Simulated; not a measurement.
Worked example: C2H9ClSi2 + C2H7ClGe → CH6Cl2Si2 + C3H10Ge

Gas-phase species: C2H9ClSi2 `C[SiH2][SiH](C)Cl`, singlet; C2H7ClGe `C[CH2][GeH2][Cl]`, singlet; CH6Cl2Si2 `C[SiH2][SiH](Cl)Cl`, singlet; C3H10Ge `C[CH2][GeH2][CH3]`, singlet. The partners trade CH3 for Cl: Si–CH3 and Ge–Cl bonds give way to Si–Cl and Ge–CH3.

Shapes, held fixed at every level: PBE0-D4/def2-TZVP. Flexible molecules stand in one conformer, not always the lowest. Programs: an electronic-structure code. Electronic energies: no zero-point or thermal term.

At CCSD(T)/def2-TZVPP; 1 Eh = 2625.50 kJ/mol:

```
  species   energy (Eh)
C2H9ClSi2  -1119.386641
 C2H7ClGe  -2615.655730
CH6Cl2Si2  -1539.315984
  C3H10Ge  -2195.726670
```

Question: Work out ΔE of the reaction at this level.

Answer: 
1. Products less reactants: (-1539.315984) + (-2195.726670) − [(-1119.386641) + (-2615.655730)] = -0.000283 Eh = -0.7 kJ/mol.

Other levels give +0.2 (CCSD/def2-TZVPP) to +3.1 kJ/mol (wB97X-V/def2-TZVPP). No measured value is set beside it here. Relativity is left out for Ge. Outer-core shells of Ge are correlated, in sets that cover them unevenly. The levels disagree on the sign, so it isn't settled. That is about zero within the method's error.

Run times: 31 timed runs behind this (inputs of 11 to 14 atoms) needed 1.5 s to 2.5 min of wall time each (median 4 s), on 2 to 4 threads of AMD EPYC 7R13 (where recorded), plus one NVIDIA H100 GPU for 7 of the runs. Some hosts and some GPUs were shared with other jobs. The program was a development build.
